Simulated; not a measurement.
U3+, configuration [Rn] 5f3 (the NIST ground configuration).

Method: Dirac Kohn-Sham, PBE, spin-unpolarised, spherical densities, finite nucleus; open shells are shared between the two j in proportion to 2j + 1; Fermi nuclear charge, rms radius 5.8571 fm; computed with a radial shooting solver on a logarithmic mesh with Libxc functionals.

Energy parts (eV):
| part | energy |
|---|---|
| total | -763646.80 |
| kinetic | 933741.77 |
| electron-nucleus | -1967305.02 |
| Hartree | 282917.79 |
| exchange-correlation | -13001.34 |

Orbitals (lengths in bohr, moments of r in powers of bohr):
orbital     occ.  eigenvalue (eV)       <r^4>   <1/r>
1s1/2          2        -115668.2   1.964e-07   122.4
2s1/2          2        -21622.72  0.00002664   30.96
2p1/2          2        -20873.57  0.00001520   30.95
2p3/2          4        -17046.89  0.00002871   22.79
3s1/2          2        -5475.153   0.0009472   11.27
3p1/2          2        -5129.404   0.0008020   11.19
3p3/2          4        -4247.777    0.001275   9.030
3d3/2          4        -3691.752   0.0008071   8.934
3d5/2          6        -3512.807   0.0009216   8.498
4s1/2          2        -1411.667     0.01924   4.831
4p1/2          2        -1254.886     0.01957   4.724
4p3/2          4        -1025.067     0.02983   3.983
4d3/2          4        -773.0993     0.03136   3.803
4d5/2          6        -730.8126     0.03524   3.650
4f5/2          6        -399.7644     0.03776   3.382
4f7/2          8        -388.7496     0.03997   3.325
5s1/2          2        -330.8426      0.3495   2.142
5p1/2          2        -269.8678      0.4203   2.031
5p3/2          4        -215.5677      0.6468   1.757
5d3/2          4        -125.8635       1.109   1.533
5d5/2          6        -117.8091       1.263   1.476
5f5/2    1.28571         -26.0231       11.33  0.9472
5f7/2    1.71429         -25.1475       12.56  0.9243
6s1/2          2         -70.0423       8.255  0.9057
6p1/2          2         -52.2911       12.98  0.8059
6p3/2          4         -43.1444       21.18  0.6975
6d3/2          0         -22.6929       77.50  0.5040
6d5/2          0         -21.8729       87.88  0.4862
7s1/2          0         -21.7782       198.9  0.3878

The highest occupied level is 5f7/2 at -25.147 eV. For comparison, the ionisation energy in NIST's Atomic Spectra Database is 37 eV (measured). In exact Kohn-Sham theory the highest level is minus the ionisation energy, but local and semilocal functionals leave it too shallow, through self-interaction and a potential that decays too fast; potentials with the right tail come closer. The electron density at the nucleus is 6.135e+06 e/bohr^3.

Beside tabulated values, note that spin-unpolarised runs miss the spin-polarisation part of the exchange energy of open shells.

Time and hardware: the run behind this took 0.19 s of wall time on one thread (processor not recorded).
